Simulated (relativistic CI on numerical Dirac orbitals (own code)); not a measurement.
## Line list: Electric-dipole lines, Og⁹¹⁺

Calculated at this level of theory: Dirac-Coulomb-Breit CI, KLI orbitals optimised for each configuration, QED by a radiative potential, unscaled Slater integrals (own radial code, finite nucleus).

CI space (outside the closed core [Ne]): 3s2 3p6 3d9, 3s2 3p5 3d10, 3s 3p6 3d10, 3s2 3p6 3d8 4s, 3s2 3p6 3d8 4p, 3s2 3p6 3d8 4d, 3s2 3p6 3d7 4s2, 3s2 3p5 3d9 4s, 3s2 3p4 3d10 4s, 3s2 3p6 3d8 4f, 3s2 3p6 3d7 4s 4p, 3s2 3p4 3d10 4p, 3s2 3p5 3d9 4p, 3s2 3p6 3d7 4s 4d, 3s2 3p4 3d10 4d, 3s2 3p6 3d7 4p2, 3s2 3p6 3d8 5s, 3s2 3p5 3d8 4s2, 3s2 3p5 3d9 4d, 3s2 3p6 3d8 5p, 3s 3p5 3d10 4s, 3s2 3p6 3d7 4p 4d, 3s2 3p5 3d9 4f, 3s2 3p5 3d8 4s 4p, 3s2 3p6 3d8 5d, 3s2 3p6 3d8 5f, 3s2 3p6 3d8 5g, 3s 3p6 3d9 4s, 3s2 3p6 3d7 4d2, 3s 3p5 3d10 4p, 3s2 3p5 3d8 4s 4d, 3s2 3p5 3d8 4p2, 3s2 3p4 3d9 4s2, 3s2 3p6 3d8 6s, 3s 3p5 3d10 4d, 3s 3p6 3d8 4s2. Levels of other configurations are missing.

```
λ vac (nm)                        Lower                          Upper   A (s⁻¹)  E lower (10³ cm⁻¹)  E upper (10³ cm⁻¹)
   0.15928       3s2 3p6 3d9 2D_5/2 [1]   3s2 3p5 3d9 4d 2F°_7/2 [284]  4.97e+14                 0.0             62784.0
   0.15932       3s2 3p6 3d9 2D_5/2 [1]   3s2 3p5 3d9 4d 2D°_5/2 [283]  5.62e+14                 0.0             62765.1
   0.15953       3s2 3p6 3d9 2D_3/2 [2]   3s2 3p5 3d9 4d 2D°_3/2 [383]  9.24e+14              4900.5             67584.1
   0.15957       3s2 3p6 3d9 2D_3/2 [2]   3s2 3p5 3d9 4d 2F°_5/2 [382]  8.02e+14              4900.5             67569.2
   0.15997       3s2 3p6 3d9 2D_5/2 [1]   3s2 3p5 3d9 4d 2F°_7/2 [275]  3.68e+14                 0.0             62510.3
   0.16038       3s2 3p6 3d9 2D_5/2 [1]   3s2 3p5 3d9 4d 2D°_5/2 [270]  5.29e+14                 0.0             62350.1
   0.16773       3s2 3p6 3d9 2D_3/2 [2]   3s2 3p6 3d8 4f 2F°_5/2 [307]  1.36e+15              4900.5             64520.6
   0.16807       3s2 3p6 3d9 2D_5/2 [1]   3s2 3p6 3d8 4f 2D°_5/2 [219]  2.80e+15                 0.0             59498.2
   0.16814       3s2 3p6 3d9 2D_5/2 [1]   3s2 3p6 3d8 4f 2F°_7/2 [218]  2.86e+15                 0.0             59474.4
   0.16823       3s2 3p6 3d9 2D_5/2 [1]   3s2 3p6 3d8 4f 2P°_3/2 [217]  2.80e+15                 0.0             59441.5
   0.16831       3s2 3p6 3d9 2D_3/2 [2]   3s2 3p6 3d8 4f 2D°_3/2 [305]  2.22e+15              4900.5             64315.5
   0.16832       3s2 3p6 3d9 2D_3/2 [2]   3s2 3p6 3d8 4f 2F°_5/2 [304]  1.61e+15              4900.5             64310.0
   0.18066       3s2 3p6 3d9 2D_5/2 [1]   3s2 3p6 3d8 4f 2F°_7/2 [152]  1.44e+15                 0.0             55353.6
   0.18067       3s2 3p6 3d9 2D_3/2 [2]   3s2 3p6 3d8 4f 2P°_1/2 [246]  3.53e+15              4900.5             60250.4
   0.18070       3s2 3p6 3d9 2D_3/2 [2]   3s2 3p6 3d8 4f 2D°_3/2 [245]  3.16e+15              4900.5             60240.3
   0.18076       3s2 3p6 3d9 2D_3/2 [2]   3s2 3p6 3d8 4f 2F°_5/2 [244]  2.92e+15              4900.5             60222.4
   0.18101     3s2 3p5 3d10 2P°_3/2 [3]    3s2 3p5 3d9 4f 2D_5/2 [366]  2.55e+15             10782.9             66029.3
   0.18112       3s2 3p6 3d9 2D_5/2 [1]   3s2 3p6 3d8 4f 2F°_7/2 [151]  1.46e+15                 0.0             55212.1
   0.18113       3s2 3p6 3d9 2D_5/2 [1]   3s2 3p6 3d8 4f 2D°_5/2 [150]  2.49e+15                 0.0             55208.0
   0.18120     3s2 3p5 3d10 2P°_3/2 [3]    3s2 3p5 3d9 4f 2P_3/2 [365]  2.57e+15             10782.9             65970.3
   0.18161     3s2 3p5 3d10 2P°_3/2 [3]    3s2 3p5 3d9 4f 2P_1/2 [362]  2.56e+15             10782.9             65846.3
   0.18174       3s2 3p6 3d9 2D_5/2 [1]   3s2 3p6 3d8 4f 2D°_3/2 [144]  6.67e+14                 0.0             55024.4
   0.18183       3s2 3p6 3d9 2D_5/2 [1]   3s2 3p6 3d8 4f 2P°_3/2 [143]  8.88e+14                 0.0             54995.9
   0.21913       3s2 3p6 3d9 2D_5/2 [1]    3s2 3p5 3d9 4s 2D°_5/2 [40]  2.65e+14                 0.0             45636.1
   0.21939       3s2 3p6 3d9 2D_3/2 [2]    3s2 3p5 3d9 4s 2F°_5/2 [77]  3.31e+14              4900.5             50480.7
   0.22000     3s2 3p5 3d10 2P°_3/2 [3]   3s2 3p4 3d10 4s 2P_3/2 [155]  5.14e+14             10782.9             56238.1
   0.22086       3s2 3p6 3d9 2D_5/2 [1]    3s2 3p5 3d9 4s 2F°_7/2 [36]  2.65e+14                 0.0             45277.7
   0.73625   3s2 3p6 3d8 4p 4D°_7/2 [9]     3s2 3p6 3d8 4d 4F_7/2 [65]  4.22e+13             36390.0             49972.3
   0.73630  3s2 3p6 3d8 4p 2G°_9/2 [10]     3s2 3p6 3d8 4d 2G_9/2 [66]  3.61e+13             36406.1             49987.5
   0.73677  3s2 3p6 3d8 4p 2F°_5/2 [12]     3s2 3p6 3d8 4d 2G_7/2 [69]  5.40e+13             36549.0             50121.8
   0.73762   3s2 3p6 3d8 4p 4D°_7/2 [9]     3s2 3p6 3d8 4d 4P_5/2 [64]  6.34e+13             36390.0             49947.2
   0.73851  3s2 3p6 3d8 4p 4G°_7/2 [23]    3s2 3p6 3d8 4d 4H_9/2 [130]  5.71e+13             41288.7             54829.5
   0.73939  3s2 3p6 3d8 4p 2G°_9/2 [10]    3s2 3p6 3d8 4d 2H_11/2 [63]  5.72e+13             36406.1             49930.8
   0.74034  3s2 3p6 3d8 4p 2H°_9/2 [27]   3s2 3p6 3d8 4d 2I_11/2 [139]  5.72e+13             41470.5             54977.7
   0.77358    3s2 3p6 3d8 4s 4F_9/2 [4]    3s2 3p6 3d8 4p 4F°_9/2 [55]  3.26e+13             34691.6             47618.5
   0.77455    3s2 3p6 3d8 4s 2D_5/2 [6]    3s2 3p6 3d8 4p 2F°_7/2 [59]  4.44e+13             34850.0             47760.7
   0.77492    3s2 3p6 3d8 4s 2F_7/2 [5]    3s2 3p6 3d8 4p 2D°_5/2 [57]  5.90e+13             34748.3             47652.9
   0.77566    3s2 3p6 3d8 4s 2F_7/2 [5]    3s2 3p6 3d8 4p 2F°_7/2 [56]  3.46e+13             34748.3             47640.6
   0.77677   3s2 3p6 3d8 4s 4P_5/2 [16]   3s2 3p6 3d8 4p 4D°_7/2 [103]  4.54e+13             39750.5             52624.4
   0.77699    3s2 3p6 3d8 4s 2F_7/2 [5]    3s2 3p6 3d8 4p 4F°_9/2 [55]  2.11e+13             34748.3             47618.5
   0.77701   3s2 3p6 3d8 4s 4F_7/2 [14]    3s2 3p6 3d8 4p 4G°_9/2 [98]  5.15e+13             39601.6             52471.4
   0.77737    3s2 3p6 3d8 4s 4F_9/2 [4]   3s2 3p6 3d8 4p 4G°_11/2 [54]  5.14e+13             34691.6             47555.6
   0.77813  3s2 3p5 3d9 4s 4F°_9/2 [35]   3s2 3p5 3d9 4p 4G_11/2 [184]  5.09e+13             45180.8             58032.2
   0.77869   3s2 3p6 3d8 4s 2G_9/2 [18]  3s2 3p6 3d8 4p 2H°_11/2 [104]  5.13e+13             39792.0             52634.1
   0.91806    3s2 3p6 3d8 4s 4F_9/2 [4]    3s2 3p5 3d9 4s 4D°_7/2 [39]  1.67e+13             34691.6             45584.2
```

Terms are leading LS components. Brackets give the number of a level in order of energy, since labels repeat. The list gives strong lines, with weight on those to low levels, without lines whose two gauges differ by over a factor of 2.5, among the lowest 400 of 5312 levels, so that lines to higher ones, which can be the strongest, are missing. Levels whose partners in the same complex of configurations lie outside the list can be far off, and so can their lines. Rates are taken at the computed energies, electric ones in the length gauge.

At this charge energies of transitions that change n are usually good to better than 1 %, and those within a shell (Δn = 0) to a few per cent.

From the table, what is the radiative lifetime of 3s2 3p6 3d8 4p 4F°_9/2?

The listed rates from this level add up to about 5.37e+13 s⁻¹, 100 % of its decay; with all channels τ = 1.86e-14 s.

LS names give the leading component of a level, which can be under half, so a name can repeat, a term be missing and a line seem to break the LS rules.

Cost: the run behind this took 5.9 s on one thread (processor not recorded).
